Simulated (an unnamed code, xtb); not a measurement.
**Relative energy of two structures of CH6O3SZr**

Structure I: a singlet given by its coordinates. Structure II: a singlet given by its coordinates. Both are isolated molecules in the gas phase, relaxed with PBE0-D4/def2-SVP.

I (Å):

```yaml
atoms:
  - { symbol: C, position_ang: [-0.6657, -1.3026, 1.5947] }
  - { symbol: O, position_ang: [2.1003, 0.9009, -1.7673] }
  - { symbol: O, position_ang: [-1.0193, 0.1463, -1.7774] }
  - { symbol: O, position_ang: [0.0520, 2.2265, 0.2895] }
  - { symbol: S, position_ang: [0.9901, -1.1800, 0.8213] }
  - { symbol: Zr, position_ang: [0.5057, 0.6687, -0.7342] }
  - { symbol: H, position_ang: [-1.4765, -1.1087, 0.8756] }
  - { symbol: H, position_ang: [-0.7895, -2.3276, 1.9710] }
  - { symbol: H, position_ang: [-0.7557, -0.6047, 2.4390] }
  - { symbol: H, position_ang: [2.8348, 1.1284, -2.3352] }
  - { symbol: H, position_ang: [-1.7228, -0.0630, -2.3885] }
  - { symbol: H, position_ang: [-0.1458, 3.0254, 0.7740] }
```

Close contacts (Å): C1–S5 1.83, O2–Zr6 1.91, O3–Zr6 1.92, O4–Zr6 1.92, S5–Zr6 2.46, C1–H7 1.10, C1–H8 1.10, C1–H9 1.10, O2–H10 0.96, O3–H11 0.96, O4–H12 0.96, Zr6–H10 2.86, Zr6–H11 2.87, Zr6–H12 2.87.

II (Å):

```xyz
12

C     1.7815    0.7547   -0.4240
O    -0.9978   -1.7197    0.9746
O    -1.1654   -0.2123   -1.6121
O    -1.0719    1.7365    1.0851
S     1.8345   -0.6481    0.7399
Zr   -0.3126    0.2960    0.0540
H    -1.5816   -2.2454    0.4126
H    -0.1417   -2.1812    1.0100
H    -1.3170    2.4344    1.6903
H     2.1873    0.5051   -1.4164
H    -1.4857   -0.3721   -2.4980
H     2.2704    1.6522   -0.0159
```

Close contacts (Å): C1–S5 1.82, C1–Zr6 2.20, O2–Zr6 2.32, O3–Zr6 1.94, O4–Zr6 1.93, S5–Zr6 2.44, C1–H10 1.10, C1–H12 1.10, O2–H7 0.97, O2–H8 0.97, O3–H11 0.96, O4–H9 0.96, Zr6–H7 2.86, Zr6–H8 2.66, Zr6–H9 2.87, Zr6–H10 2.91, Zr6–H11 2.89, Zr6–H12 2.92.

Question: Which of the two would you expect CCSD(T)/def2-SVP + ΔMP2/def2-TZVPP electronic energies to favour?

Answer: Structure I; the calculation gives E(II) − E(I) = +31.1 kcal/mol.

How the difference moves with the method:

```json
{"level": "PBE0-D4/def2-SVP", "geometry": "PBE0-D4/def2-SVP", "E(II) − E(I) (kcal/mol)": "+34.0", "departure from the last row (kcal/mol)": "+2.9", "job, with rough time for the two": "optimisation, 2.6 min"}
{"level": "HF/def2-SVP", "geometry": "PBE0-D4/def2-SVP", "E(II) − E(I) (kcal/mol)": "+41.0", "departure from the last row (kcal/mol)": "+9.9", "job, with rough time for the two": "part of the CCSD(T) run"}
{"level": "MP2/def2-SVP", "geometry": "PBE0-D4/def2-SVP", "E(II) − E(I) (kcal/mol)": "+33.7", "departure from the last row (kcal/mol)": "+2.6", "job, with rough time for the two": "part of the CCSD(T) run"}
{"level": "CCSD(T)/def2-SVP", "geometry": "PBE0-D4/def2-SVP", "E(II) − E(I) (kcal/mol)": "+34.9", "departure from the last row (kcal/mol)": "+3.8", "job, with rough time for the two": "single point"}
{"level": "CCSD(T)/def2-SVP + ΔMP2/def2-TZVPP", "geometry": "PBE0-D4/def2-SVP", "E(II) − E(I) (kcal/mol)": "+31.1", "departure from the last row (kcal/mol)": "", "job, with rough time for the two": "single point, 2.5 min"}
```

None of the levels shown reverses the order. The largest departure from CCSD(T)/def2-SVP + ΔMP2/def2-TZVPP is that of HF/def2-SVP, 9.9 kcal/mol. Levels run at GFN2-xTB geometries aren't shown. The last row adds to CCSD(T) the change of the MP2 difference between the two basis sets, here −3.8 kcal/mol, a large step that makes the value less sure.

With thermal terms from frequencies at re-optimised GFN2-xTB minima (ideal gas, soft modes damped towards free rotors, one conformer each, 298.15 K, 1 atm): on the last row, ΔE + ΔZPE = +29.6, ΔH = +29.6, ΔG = +29.9 kcal/mol.

The correlated steps freeze 9 core orbitals. Atoms past krypton carry core potentials in the def2 sets and no spin–orbit term is included. Run with the unnamed code, xtb 6.7.1; the last row on 2 threads of Arm Neoverse V1 on a shared host.
